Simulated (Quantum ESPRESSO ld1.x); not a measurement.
Species: Ac. Configuration: [Rn] 6d1 7s2 (the NIST ground configuration).

All-electron calculation, Dirac Kohn-Sham, revPBE, spin-unpolarised, spherical densities, point nucleus; open shells are shared between the two j in proportion to 2j + 1. Program: ld1.x of Quantum ESPRESSO 7.5.

Energy parts (Ry):
| part | energy |
|---|---|
| total | -51573.14 |
| kinetic | 62209.31 |
| electron-nucleus | -132255.77 |
| Hartree | 19375.41 |
| exchange-correlation | -902.09 |

Orbitals (lengths in bohr, moments of r in powers of bohr; <r^-3> diverges for s and p1/2; r(max) is where P^2 peaks; r(90%) holds 90 % of the orbital's charge):
[
 {"orbital": "1s1/2", "occ.": "2", "eigenvalue (Ry)": "-7856.5198", "<r^4>": "2.327e-07", "<r^-3>": "-", "r(90%)": "0.0264", "r(max)": "0.008600"},
 {"orbital": "2s1/2", "occ.": "2", "eigenvalue (Ry)": "-1448.7604", "<r^4>": "0.00003213", "<r^-3>": "-", "r(90%)": "0.0938", "r(max)": "0.05100"},
 {"orbital": "2p1/2", "occ.": "2", "eigenvalue (Ry)": "-1395.0645", "<r^4>": "0.00001858", "<r^-3>": "-", "r(90%)": "0.0815", "r(max)": "0.03671"},
 {"orbital": "2p3/2", "occ.": "4", "eigenvalue (Ry)": "-1156.0999", "<r^4>": "0.00003335", "<r^-3>": "31330", "r(90%)": "0.0945", "r(max)": "0.04527"},
 {"orbital": "3s1/2", "occ.": "2", "eigenvalue (Ry)": "-361.1784", "<r^4>": "0.001147", "<r^-3>": "-", "r(90%)": "0.228", "r(max)": "0.1438"},
 {"orbital": "3p1/2", "occ.": "2", "eigenvalue (Ry)": "-336.8899", "<r^4>": "0.0009798", "<r^-3>": "-", "r(90%)": "0.220", "r(max)": "0.1334"},
 {"orbital": "3p3/2", "occ.": "4", "eigenvalue (Ry)": "-282.3204", "<r^4>": "0.001502", "<r^-3>": "7659", "r(90%)": "0.244", "r(max)": "0.1504"},
 {"orbital": "3d3/2", "occ.": "4", "eigenvalue (Ry)": "-243.5636", "<r^4>": "0.0009603", "<r^-3>": "1358", "r(90%)": "0.219", "r(max)": "0.1160"},
 {"orbital": "3d5/2", "occ.": "6", "eigenvalue (Ry)": "-232.3125", "<r^4>": "0.001087", "<r^-3>": "1065", "r(90%)": "0.226", "r(max)": "0.1206"},
 {"orbital": "4s1/2", "occ.": "2", "eigenvalue (Ry)": "-89.7228", "<r^4>": "0.02377", "<r^-3>": "-", "r(90%)": "0.483", "r(max)": "0.3208"},
 {"orbital": "4p1/2", "occ.": "2", "eigenvalue (Ry)": "-78.9110", "<r^4>": "0.02447", "<r^-3>": "-", "r(90%)": "0.488", "r(max)": "0.3172"},
 {"orbital": "4p3/2", "occ.": "4", "eigenvalue (Ry)": "-64.9340", "<r^4>": "0.03629", "<r^-3>": "1980", "r(90%)": "0.538", "r(max)": "0.3507"},
 {"orbital": "4d3/2", "occ.": "4", "eigenvalue (Ry)": "-47.6264", "<r^4>": "0.03908", "<r^-3>": "326.2", "r(90%)": "0.550", "r(max)": "0.3393"},
 {"orbital": "4d5/2", "occ.": "6", "eigenvalue (Ry)": "-45.0368", "<r^4>": "0.04368", "<r^-3>": "249.2", "r(90%)": "0.566", "r(max)": "0.3491"},
 {"orbital": "4f5/2", "occ.": "6", "eigenvalue (Ry)": "-22.3599", "<r^4>": "0.05059", "<r^-3>": "59.81", "r(90%)": "0.587", "r(max)": "0.3000"},
 {"orbital": "4f7/2", "occ.": "8", "eigenvalue (Ry)": "-21.7077", "<r^4>": "0.05347", "<r^-3>": "56.20", "r(90%)": "0.595", "r(max)": "0.3043"},
 {"orbital": "5s1/2", "occ.": "2", "eigenvalue (Ry)": "-19.2213", "<r^4>": "0.4597", "<r^-3>": "-", "r(90%)": "1.01", "r(max)": "0.6751"},
 {"orbital": "5p1/2", "occ.": "2", "eigenvalue (Ry)": "-15.1602", "<r^4>": "0.5673", "<r^-3>": "-", "r(90%)": "1.07", "r(max)": "0.6980"},
 {"orbital": "5p3/2", "occ.": "4", "eigenvalue (Ry)": "-12.0287", "<r^4>": "0.8522", "<r^-3>": "441.4", "r(90%)": "1.18", "r(max)": "0.7700"},
 {"orbital": "5d3/2", "occ.": "4", "eigenvalue (Ry)": "-6.1252", "<r^4>": "1.579", "<r^-3>": "58.13", "r(90%)": "1.38", "r(max)": "0.8440"},
 {"orbital": "5d5/2", "occ.": "6", "eigenvalue (Ry)": "-5.6720", "<r^4>": "1.790", "<r^-3>": "43.80", "r(90%)": "1.43", "r(max)": "0.8684"},
 {"orbital": "6s1/2", "occ.": "2", "eigenvalue (Ry)": "-2.9633", "<r^4>": "11.88", "<r^-3>": "-", "r(90%)": "2.28", "r(max)": "1.466"},
 {"orbital": "6p1/2", "occ.": "2", "eigenvalue (Ry)": "-1.8410", "<r^4>": "20.26", "<r^-3>": "-", "r(90%)": "2.61", "r(max)": "1.614"},
 {"orbital": "6p3/2", "occ.": "4", "eigenvalue (Ry)": "-1.3490", "<r^4>": "33.87", "<r^-3>": "66.94", "r(90%)": "2.96", "r(max)": "1.809"},
 {"orbital": "6d3/2", "occ.": "0.4", "eigenvalue (Ry)": "-0.1794", "<r^4>": "393.1", "<r^-3>": "3.710", "r(90%)": "5.43", "r(max)": "2.580"},
 {"orbital": "6d5/2", "occ.": "0.6", "eigenvalue (Ry)": "-0.1517", "<r^4>": "511.2", "<r^-3>": "2.601", "r(90%)": "5.79", "r(max)": "2.714"},
 {"orbital": "7s1/2", "occ.": "2", "eigenvalue (Ry)": "-0.2870", "<r^4>": "703.9", "<r^-3>": "-", "r(90%)": "6.34", "r(max)": "3.780"}
]

The highest occupied level is 6d5/2 at -2.064 eV. For comparison, the ionisation energy in NIST's Atomic Spectra Database is 5.380 eV (measured). In exact Kohn-Sham theory the highest level is minus the ionisation energy, but local and semilocal functionals leave it too shallow, through self-interaction and a potential that decays too fast; potentials with the right tail come closer. The density falls to 0.001 e/bohr^3 at r = 5.55 bohr.

Beside tabulated values, note that spin-unpolarised runs miss the spin-polarisation part of the exchange energy of open shells.

The run behind this took 1.2 s on one thread (processor not recorded).
